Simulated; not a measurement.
Nudged elastic band run: B2ClFH5NSn

Input file:

```yaml
crystal:
  periodic: [false, false, false]
  atoms:
    - { symbol: F, position_ang: [-1.465352, -0.583438, 1.122979] }
    - { symbol: B, position_ang: [-1.080909, 0.654367, 1.387116] }
    - { symbol: Cl, position_ang: [-1.931676, 1.545506, 2.652787] }
    - { symbol: "N", position_ang: [-0.006559, 1.257806, 0.669044] }
    - { symbol: B, position_ang: [0.787868, 0.716338, -0.37485] }
    - { symbol: Sn, position_ang: [0.521253, -1.384819, -1.2054] }
    - { symbol: H, position_ang: [0.208026, 2.211892, 0.954756] }
    - { symbol: H, position_ang: [1.64683, 1.432852, -0.829646] }
    - { symbol: H, position_ang: [1.665874, -1.673948, -2.464338] }
    - { symbol: H, position_ang: [0.763629, -2.601186, -0.009329] }
    - { symbol: H, position_ang: [-1.043583, -1.632469, -1.882518] }
basis:
  gaussian: { orbitals: def2-SVP }
hamiltonian:
  xc: b3lyp
  dispersion: d4
neb:
  order_check: false
  images: 7
  f_tol: 0.05
  max_iterations: 38
  final_atoms:
    - { symbol: F, position_ang: [-0.75377024, -0.77818784, 1.60779897] }
    - { symbol: B, position_ang: [-0.66240009, 0.53990355, 1.67308648] }
    - { symbol: Cl, position_ang: [-1.21432577, 1.34734175, 3.14323245] }
    - { symbol: "N", position_ang: [-0.13021493, 1.2921709, 0.58446509] }
    - { symbol: B, position_ang: [0.36371587, 0.83240409, -0.66386742] }
    - { symbol: Sn, position_ang: [0.43173214, -1.36006121, -1.26747913] }
    - { symbol: H, position_ang: [-0.10804873, 2.29914924, 0.73833009] }
    - { symbol: H, position_ang: [0.76555555, 1.67406656, -1.43087573] }
    - { symbol: H, position_ang: [1.40487039, -2.30649186, -0.20665539] }
    - { symbol: H, position_ang: [-1.1340686, -2.07749573, -1.30773568] }
    - { symbol: H, position_ang: [1.10235541, -1.51989844, -2.84969874] }
  initial_path:
    images:
      - { positions_ang: [[-1.465352, -0.583438, 1.122979], [-1.080909, 0.654367, 1.387116], [-1.931676, 1.545506, 2.652787], [-0.006559, 1.257806, 0.669044], [0.787868, 0.716338, -0.37485], [0.521253, -1.384819, -1.2054], [0.208026, 2.211892, 0.954756], [1.64683, 1.432852, -0.829646], [1.665874, -1.673948, -2.464338], [0.763629, -2.601186, -0.009329], [-1.043583, -1.632469, -1.882518]] }
      - { positions_ang: [[-1.1691977, -0.54460019, 1.49632315], [-0.98314774, 0.68763567, 1.51335858], [-1.64276242, 1.75937529, 2.68290414], [-0.23433848, 1.13016731, 0.59157545], [0.67658434, 0.6466233, -0.36448183], [0.53472401, -1.38094579, -1.29033741], [-0.16292932, 2.07550087, 0.73381877], [1.55004355, 1.386787, -0.68918775], [1.80650568, -1.71860669, -2.22556968], [0.4639194, -2.61506228, -0.22101257], [-0.7740003, -1.48397348, -2.20678984]] }
      - { positions_ang: [[-0.87304341, -0.50576238, 1.8696673], [-0.88538647, 0.72090434, 1.63960115], [-1.35384885, 1.97324458, 2.71302128], [-0.46211797, 1.00252862, 0.51410689], [0.56530068, 0.5769086, -0.35411365], [0.54819501, -1.37707258, -1.37527482], [-0.53388465, 1.93910973, 0.51288154], [1.4532571, 1.34072199, -0.54872951], [1.94713735, -1.76326539, -1.98680136], [0.16420979, -2.62893856, -0.43269614], [-0.5044176, -1.33547795, -2.53106169]] }
      - { positions_ang: [[-0.57688911, -0.46692457, 2.24301146], [-0.78762521, 0.75417301, 1.76584373], [-1.06493527, 2.18711387, 2.74313842], [-0.68989745, 0.87488993, 0.43663834], [0.45401702, 0.5071939, -0.34374548], [0.56166602, -1.37319937, -1.46021223], [-0.90483997, 1.8027186, 0.2919443], [1.35647065, 1.29465699, -0.40827126], [2.08776903, -1.80792408, -1.74803304], [-0.13549981, -2.64281484, -0.6443797], [-0.2348349, -1.18698243, -2.85533353]] }
      - { positions_ang: [[-0.28073481, -0.42808676, 2.61635561], [-0.68986395, 0.78744168, 1.89208631], [-0.7760217, 2.40098315, 2.77325555], [-0.91767693, 0.74725124, 0.35916979], [0.34273336, 0.4374792, -0.33337731], [0.57513703, -1.36932615, -1.54514964], [-1.27579529, 1.66632746, 0.07100707], [1.25968421, 1.24859198, -0.26781301], [2.2284007, -1.85258278, -1.50926472], [-0.43520942, -2.65669112, -0.85606327], [0.03474781, -1.03848691, -3.17960537]] }
      - { positions_ang: [[-0.39899367, -0.51561203, 2.36421645], [-0.68299799, 0.72555715, 1.83733635], [-0.88559772, 2.1375728, 2.86574978], [-0.72081143, 0.88348116, 0.41549361], [0.34797899, 0.53621042, -0.41599984], [0.53928581, -1.36700992, -1.47573201], [-0.98385865, 1.82453291, 0.23783783], [1.13615204, 1.35496063, -0.55857869], [2.02251812, -1.96606005, -1.18361239], [-0.60992421, -2.51189227, -0.96898137], [0.30164971, -1.15883979, -3.09712871]] }
      - { positions_ang: [[-0.51725253, -0.6031373, 2.11207729], [-0.67613202, 0.66367262, 1.7825864], [-0.99517373, 1.87416245, 2.958244], [-0.52394593, 1.01971107, 0.47181744], [0.35322462, 0.63494165, -0.49862236], [0.50343458, -1.36469368, -1.40631438], [-0.69192201, 1.98273835, 0.40466858], [1.01261988, 1.46132927, -0.84934437], [1.81663555, -2.07953732, -0.85796005], [-0.78463901, -2.36709343, -1.08189947], [0.56855161, -1.27919267, -3.01465206]] }
      - { positions_ang: [[-0.63551139, -0.69066257, 1.85993813], [-0.66926606, 0.60178808, 1.72783644], [-1.10474975, 1.6107521, 3.05073822], [-0.32708043, 1.15594099, 0.52814126], [0.35847024, 0.73367287, -0.58124489], [0.46758336, -1.36237745, -1.33689675], [-0.39998537, 2.1409438, 0.57149933], [0.88908772, 1.56769791, -1.14011005], [1.61075297, -2.19301459, -0.53230772], [-0.9593538, -2.22229458, -1.19481758], [0.83545351, -1.39954556, -2.9321754]] }
      - { positions_ang: [[-0.75377024, -0.77818784, 1.60779897], [-0.66240009, 0.53990355, 1.67308648], [-1.21432577, 1.34734175, 3.14323245], [-0.13021493, 1.2921709, 0.58446509], [0.36371587, 0.83240409, -0.66386742], [0.43173214, -1.36006121, -1.26747913], [-0.10804873, 2.29914924, 0.73833009], [0.76555555, 1.67406656, -1.43087573], [1.40487039, -2.30649186, -0.20665539], [-1.1340686, -2.07749573, -1.30773568], [1.10235541, -1.51989844, -2.84969874]] }
```

Launched with:

```bash
$ dft run input.yaml --threads 2 --pin off --max-ram 3072MiB --backend cpu --events-out ev --progress --plain --runs-dir out
```

Output, in part (warnings, iteration lines, the closing report on the highest movable image, with atoms numbered from 0):

```
NEB end point (image 0): max|allowed force component| = 1.108e-2 eV/Å (the criterion of neb.relax_end_points is 1.000e-2)
NEB end point (image 8): max|allowed force component| = 1.380e-2 eV/Å (the criterion of neb.relax_end_points is 1.000e-2)
NEB iter   1: max|band force component| = 1.033e1 eV/Å  barrier→ = 2.8868 eV  barrier← = 2.8868 eV  Δτ_max = 0.1980 Å  (243 SCF iters)
NEB iter   2: max|band force component| = 2.096e0 eV/Å  barrier→ = 1.3658 eV  barrier← = 1.3659 eV  Δτ_max = 0.2000 Å  (204 SCF iters)
NEB iter   3: max|band force component| = 1.589e0 eV/Å  barrier→ = 1.1771 eV  barrier← = 1.1772 eV  Δτ_max = 0.2000 Å  (207 SCF iters)
NEB iter   4: max|band force component| = 1.507e0 eV/Å  barrier→ = 0.8947 eV  barrier← = 0.8948 eV  Δτ_max = 0.1978 Å  (207 SCF iters)
NEB iter   5: max|band force component| = 1.154e0 eV/Å  barrier→ = 0.6186 eV  barrier← = 0.6186 eV  Δτ_max = 0.1997 Å  (205 SCF iters)
NEB iter   6: max|band force component| = 7.420e-1 eV/Å  barrier→ = 0.4025 eV  barrier← = 0.4025 eV  Δτ_max = 0.1975 Å  (208 SCF iters)
NEB iter   7: max|band force component| = 4.546e-1 eV/Å  barrier→ = 0.2486 eV  barrier← = 0.2486 eV  CI = image 4  Δτ_max = 0.1981 Å  (208 SCF iters)
NEB iter   8: max|band force component| = 5.162e-1 eV/Å  barrier→ = 0.1649 eV  barrier← = 0.1650 eV  CI = image 4  Δτ_max = 0.1982 Å  (211 SCF iters)
NEB iter   9: max|band force component| = 4.622e-1 eV/Å  barrier→ = 0.0912 eV  barrier← = 0.0912 eV  CI = image 4  Δτ_max = 0.1991 Å  (212 SCF iters)
NEB iter  10: max|band force component| = 2.485e-1 eV/Å  barrier→ = 0.0779 eV  barrier← = 0.0779 eV  CI = image 3  Δτ_max = 0.2000 Å  (212 SCF iters)
NEB iter  11: max|band force component| = 2.680e-1 eV/Å  barrier→ = 0.0545 eV  barrier← = 0.0545 eV  CI = image 5  Δτ_max = 0.0980 Å  (200 SCF iters)
NEB iter  12: max|band force component| = 2.396e-1 eV/Å  barrier→ = 0.0527 eV  barrier← = 0.0527 eV  CI = image 4  Δτ_max = 0.0578 Å  (213 SCF iters)
NEB iter  13: max|band force component| = 1.544e-1 eV/Å  barrier→ = 0.0476 eV  barrier← = 0.0476 eV  CI = image 4  Δτ_max = 0.0245 Å  (195 SCF iters)
NEB iter  14: max|band force component| = 6.562e-2 eV/Å  barrier→ = 0.0471 eV  barrier← = 0.0472 eV  CI = image 4  Δτ_max = 0.0176 Å  (197 SCF iters)
NEB iter  15: max|band force component| = 4.020e-2 eV/Å  barrier→ = 0.0469 eV  barrier← = 0.0470 eV  CI = image 4  Δτ_max = 0.0000 Å  (369 SCF iters)
Total energy: -23993.75358153 eV, -881.7541805709 hartree
Atom 0 at    -0.920418    -0.697865     1.714787 Å, force    -0.003336     0.003670    -0.011246 eV/Å
Atom 1 at    -0.800703     0.615758     1.685807 Å, force     0.020500     0.007461     0.005090 eV/Å
Atom 2 at    -1.442365     1.545605     3.045147 Å, force    -0.004540     0.010163     0.006620 eV/Å
Atom 3 at    -0.166917     1.284134     0.594730 Å, force    -0.020146    -0.040174     0.015080 eV/Å
Atom 4 at     0.396377     0.758231    -0.595424 Å, force     0.000149     0.022622    -0.007368 eV/Å
Atom 5 at     0.506027    -1.416285    -1.245846 Å, force     0.003331    -0.001212    -0.005473 eV/Å
Atom 6 at    -0.125027     2.296565     0.701088 Å, force     0.004644    -0.005135    -0.013566 eV/Å
Atom 7 at     0.874898     1.560108    -1.362553 Å, force     0.000114     0.002792     0.004025 eV/Å
Atom 8 at     2.167372    -1.832560    -1.466206 Å, force    -0.000427    -0.001474     0.003531 eV/Å
Atom 9 at    -0.198581    -2.621432    -0.246206 Å, force    -0.001025    -0.000596     0.002507 eV/Å
Atom 10 at    -0.225262    -1.549358    -2.804723 Å, force     0.000734     0.001883     0.000798 eV/Å
Dipole moment:     0.008118     0.507589     0.081346 e Å
```

The run converged. A vibrational analysis at the climbing image gives one clearly imaginary mode, 74i cm⁻¹: a first-order saddle point.

Final band (atoms are numbered from 1 in the order of the input):

| image | path coordinate (Å) | energy (eV) | dihedral N4–B5–Sn6–H10 (°) |
| --- | --- | --- | --- |
| 0 | 0.00 | 0.000 | -61 |
| 1 | 0.64 | 0.009 | -45 |
| 2 | 1.28 | 0.027 | -29 |
| 3 | 1.92 | 0.042 | -14 |
| 4 | 2.56 | 0.047 | 2 |
| 5 | 3.16 | 0.040 | 17 |
| 6 | 3.76 | 0.025 | 31 |
| 7 | 4.36 | 0.008 | 46 |
| 8 | 4.96 | 0.000 | 61 |

Run time: 7.8 min on 2 threads of Arm Neoverse V2, on a shared host, peak memory 0.34 GiB.
